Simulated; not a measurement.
# Competing steps

Reactants: SiNH₅ ([NH2][SiH3]) + CH₃O ([CH3][O]) (brackets give SMILES or just the links). Saddle points were found for several chosen steps; others may exist. Gas-phase electronic energies, without zero-point energy, by CCSD(T) at an estimated basis limit (MP2 extrapolated from triple and quadruple zeta, plus CCSD(T) − MP2 in triple zeta); the program, def2-TZVPP and QZVPP, frozen cores, open shells unrestricted and without spin–orbit coupling, on PBE0-D4/def2-TZVP structures. Extrapolation: Hartree–Fock as exp(−7.88 √X), correlation as X^−2.97. No counterpoise correction.

Question: Rank the steps by the energy of their saddle points, lowest first, and give each saddle's height above the lowest. (Judge from chemistry; the value comes from the calculation.)
A. hydrogen abstraction, to SiNH₄ ([NH][SiH3]) + CH₄O ([CH3][OH]) (breaks or loosens H–N; forms H–O)
B. hydrogen abstraction, to SiNH₄ ([NH2][SiH2]) + CH₄O ([CH3][OH]) (breaks or loosens H–Si; forms H–O)

Answer: Computed: B (0.000 eV), A (0.330 eV). Heights count from the lowest.

The lowest of these saddles lies at 0.165 eV relative to the separated reactants.

Question: Does the lowest of these saddles lead to the lowest end structure (the products still in contact)? (A judgement: the text doesn't fix the answer.)

Answer: By the calculation: Yes. Relative to the separated reactants, the ends lie at -0.978 (SiNH₄ ([NH2][SiH2]) + CH₄O ([CH3][OH])); -0.037 (SiNH₄ ([NH][SiH3]) + CH₄O ([CH3][OH])) eV.

The T1 diagnostic stays at or below 0.028. ⟨S²⟩ of the unrestricted Hartree–Fock references: 0.76 to 0.78 (a pure state has 0.75).

For scale, one of the runs: CCSD(T)/def2-TZVPP, 247 basis functions, launched by `dft run in.yaml --threads 8 --pin off --events-out ev --progress --plain --max-ram 19148MiB`. Time: 3.5 min of wall clock on 8 CPU threads of an AMD EPYC 7B13; the host was shared. Peak host memory: 14 GiB.
